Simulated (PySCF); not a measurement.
Work out the structure from these simulated measurements.

Elements present: C, H, O and Si. Monoisotopic mass: 154.0450 u.

| Item | Value |
| --- | --- |
| UV, strongest line | among the 10 lowest singlet transitions: S5 at 6.92 eV (179 nm, f = 0.789) [TDDFT CAM-B3LYP/def2-SVPD] |
| Triplet | lowest triplet excitation (Tamm–Dancoff): 4.03 eV [TDA CAM-B3LYP/def2-SVPD] |
| Polarisability | 113.2 au [CAM-B3LYP/def2-SVPD] |
| 13C NMR | chemical shifts (computed TMS as zero) by class: 162.8 (1 C), 139.7 (2 C), 126.5 (1 C), 122.7 (2 C), 48.3 (1 C) ppm [GIAO HF/pcSseg-1] |
| Rotational structure | rotational constants A, B, C: 3.403, 0.544, 0.481 GHz [PBE0-D3(BJ)/def2-SVP] |
| NMR, other nuclei | isotropic shieldings of nuclei other than C and H, by class: 248 (1 O), 338 (1 O), 431 (1 Si) ppm [GIAO HF/pcSseg-1] |
| UV, first state | lowest singlet excitation: 5.23 eV (237 nm, f = 0.022) [TDDFT CAM-B3LYP/def2-SVPD] |
| 1H NMR | chemical shifts (computed TMS as zero) by class: 7.54 (2 H), 7.07 (1 H), 6.93 (2 H), 4.44 (2 H), 3.63 (3 H) ppm [GIAO HF/pcSseg-1] |
| Dipole | 1.06 D [CAM-B3LYP/def2-SVPD] |
| Valence photoelectron | vertical ionisation energy: 8.52 eV [ΔSCF CAM-B3LYP/def2-SVPD] |

Gas-phase values; electronic properties from PySCF, density fitting. Levels stand in brackets. The structure is a single PBE0-D3(BJ)/def2-SVP conformer in the gas phase; no vibrational or solvent corrections. NMR values are class means; diastereotopic atoms form classes of their own.

Task: Which formula fits the mass and the elements?

Result: C7H10O2Si (calculated 154.0450). No other formula that holds each of these elements comes within 0.0003 u with a fitting electron parity and a possible valence count.

Task: Propose a structure and show how it fits.

Result: Numbering: `[CH3:1][O:2][SiH2:3][O:4][c:5]1[cH:6][cH:7][cH:8][cH:9][cH:10]1`. Its formula, C7H10O2Si, gives 4 degrees of unsaturation: 1 ring and 3 π bonds in the structure found (Kekulé form). 7 carbons fall into 5 classes; from least to most shielded: aromatic carbon bearing oxygen [C5] (162.8 ppm), aromatic CH carbon [C7/C9] (139.7 ppm, 2 C), aromatic CH carbon [C8] (126.5 ppm), aromatic CH carbon [C6/C10] (122.7 ppm, 2 C, up to 5.6 ppm apart in this geometry), methoxy carbon [C1] (48.3 ppm). Hydrogen classes from least to most shielded: 2 H on the meta carbons, C7/C9 (7.54 ppm), 1 H on the para carbon, C8 (7.07 ppm), 2 H on the ortho carbons, C6/C10 (6.93 ppm, a mean of values up to 0.7 ppm apart in this geometry), 2 H on an oxygen-bound silicon, Si3 (4.44 ppm), 3 H on a methoxy carbon, C1 (3.63 ppm). The other shieldings belong to: 248 ppm, silyl ether oxygen [O4]; 338 ppm, silyl ether oxygen [O2]; 431 ppm, oxygen-bound silicon [Si3]. The first electron is taken from the HOMO, whose largest Löwdin shares are 0.21 on an aromatic CH carbon, 0.17 on a silyl ether oxygen, 0.17 on the aromatic carbon bearing oxygen and 0.11 on an aromatic CH carbon. The optimised geometry has point group C1 and is an asymmetric top. Structure: `CO[SiH2]Oc1ccccc1`. The assignments are read from this structure; whether some other isomer fits the data as well wasn't checked.

The values belong to the conformer `[CH3:1][O:2][SiH2:3][O:4][c:5]1[cH:6][cH:7][cH:8][cH:9][cH:10]1`: C1–O2–Si3–O4 -59°, O2–Si3–O4–C5 172°, Si3–O4–C5–C6 -167°.

Wall times with 20 atoms in the input: HF/pcSseg-1 NMR shielding, 17 s; TDDFT CAM-B3LYP/def2-SVPD, 4.4 min; PBE0-D3(BJ)/def2-SVP geometry optimisation, 8.8 min. They ran on one thread of Intel Xeon 6975P-C. The times give a sense of scale, and aren't a controlled comparison. The hosts were shared with other jobs.
